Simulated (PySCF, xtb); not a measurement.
Al(Cl)3(NH3) cation (AlCl3H3N), SMILES N.[Cl][Al]([Cl])[Cl] (of its parts, which are bonded in the computed structure), charge +1, multiplicity 2.

Harmonic wavenumbers (cm⁻¹) from GFN2-xTB (xtb 6.7.1) at its own minimum, in rising order: 59, 59, 124, 124, 135, 165, 354, 411, 485, 486, 517, 517, 1299, 1444, 1444, 3304, 3306, 3327.

Problem. What does PBE-D3(BJ)/def2-SVP in PySCF 2.14.0 give at its own minimum? (Estimate from the structure and the level; the computed values follow.)

Solution. 43, 43, 60, 138, 138, 152, 364, 472, 472, 535, 686, 686, 1293, 1567, 1567, 3332, 3429, 3429. Paired by order, the mean absolute difference is 61 cm⁻¹ and the zero-point energies are 25.1 and 26.3 kcal/mol.
